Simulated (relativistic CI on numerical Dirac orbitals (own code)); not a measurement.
# What each ingredient does to the levels of Mt⁷⁹⁺

Base calculation: Dirac-Coulomb-Breit CI, KLI orbitals optimised for each configuration, model QED (radiative potential, 1s self-energy scaled to tabulated hydrogen-like ionisation energies), unscaled Slater integrals.

Configurations in the expansion (outside the closed core [Ar]): 3d10 4s2, 3d10 4s 4p, 3d10 4p2, 3d10 4s 4d, 3d10 4s 4f, 3d10 4d2, 3d10 4f2, 3d10 4p 4d, 3d10 4p 4f, 3d10 4d 4f, 3d10 4s 5s, 3d10 4s 5p, 3d10 4s 5d, 3d10 4s 5f, 3d10 4s 5g, 3d10 4s 6s, 3d9 4s2 4p, 3d10 4s 6p, 3d10 4s 6d, 3d10 4s 6f, 3d9 4s2 4d, 3d10 4s 7s, 3d9 4s2 4f, 3d9 4s2 5s, 3d9 4s2 5p, 3d9 4s2 5d. Double excitations out of closed p, d and f shells are left out; levels of such configurations are missing from the list, as are those of other unlisted configurations, and high levels can miss mixing partners. These lack a partner that the ground configuration has and come out too high: 3d9 4s2 4p, 3d9 4s2 4d, 3d9 4s2 4f, 3d9 4s2 5s, 3d9 4s2 5p.

Variants: (1) QED terms removed; (2) non-relativistic limit. Shifts of the energy above 3d10 4s2 1S_0, in eV, for the lowest level and the first level of each name with at least 55 % of one term (blank where a level changes its place among those of its configuration and J or its character, or is not in the variant):

| Level | Base | Δ(1) | Δ(2) |
| --- | --- | --- | --- |
| 3d10 4s2 1S_0 | 0.00 | 0.00 | 0.00 |
| 3d10 4s 4p 3P°_0 | 178.91 | +5.52 | -47.84 |
| 3d10 4s 4p 3P°_1 | 193.70 | +5.52 | -62.62 |
| 3d10 4p2 3P_0 | 405.55 | +11.16 | -115.20 |
| 3d10 4s 4p 3P°_2 | 1008.53 | +5.66 | -877.45 |
| 3d10 4s 4p 1P°_1 | 1036.65 | +5.68 | -867.87 |
| 3d10 4p2 3P_1 | 1221.60 | +11.35 | -931.24 |
| 3d10 4p2 1D_2 | 1223.55 | +11.17 |  |
| 3d10 4s 4d 3D_1 | 1297.71 | +7.45 | -904.75 |
| 3d10 4s 4d 3D_2 | 1307.66 | +7.61 | -914.70 |
| 3d10 4s 4d 3D_3 | 1449.80 | +7.18 | -1056.84 |
| 3d10 4s 4d 1D_2 | 1464.34 | +7.22 | -1048.21 |
| 3d10 4p 4d 3F°_2 | 1485.69 | +13.15 | -956.76 |
| 3d10 4s 4f 3F°_2 | 1740.81 | +7.58 | -1057.32 |

At this charge energies of transitions that change n are usually good to better than 1 %, and those within a shell (Δn = 0) to a few per cent.

Ionisation energy from the two ground configurations alone: base 7435.94 eV; QED terms removed 7443.42 eV. The NIST ASD value (theoretical) is 7430 eV.

LS names give the leading component of a level, which can be under half, so a name can repeat, a term be missing and a line seem to break the LS rules.

Time and hardware: 3 timed runs behind this took 1.5 to 5.4 s of wall time each, on one thread of Intel Xeon Platinum 8259CL (Skylake/Cascade Lake). The hosts were shared, so the times are rough.
